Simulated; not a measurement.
Starting geometry of a relaxation: GeH3(tBu), multiplicity 1.

```xyz
17

Ge     0.7362     1.7116     0.1971
C     -0.0648    -0.1296    -0.0252
C     -0.2585    -0.7736     1.3542
C      0.8908    -1.0057    -0.8571
C     -1.4098    -0.0063    -0.6730
H      1.9479     1.6735     1.0639
H      1.1204     2.2711    -1.1007
H     -0.2043     2.6520     0.8638
H     -0.6745    -1.7832     1.2531
H      0.6898    -0.8252     1.8612
H     -0.8657    -0.1760     1.9538
H      1.8231    -1.1112    -0.3884
H      1.0194    -0.5256    -1.8725
H      0.4708    -1.9992    -0.9949
H     -1.2916     0.3891    -1.7062
H     -2.0763     0.6012    -0.1120
H     -1.8529    -0.9630    -0.8171
```
Charge 0, spin multiplicity 1.

### Question
Describe the outcome of relaxing it with B3LYP (VWN5)/def2-TZVP, unrestricted.

### Answer
After 7 energy evaluations the energy has fallen by 8.00 kcal/mol and the intended bonds are there, in a shape that is tetrahedral. The end point (C3v): minimum.

Final distances Ge1–C2 2.001 Å, Ge1–H6 1.544 Å, Ge1–H7 1.544 Å, Ge1–H8 1.544 Å; angles at Ge1 109, 109, 109, 110, 110, 110°.

No other multiplicity that converged ends lower. At the end point <S²> = 0.00. Bonds are judged by distance (1.2 times the sum of covalent radii, 1.32 for bridging hydrogen, 1.5 where pieces are held stiffly; atoms across a flat four-ring of two O, N, S or halogen bridges, and doubly bridged s-block atoms, are not joined).
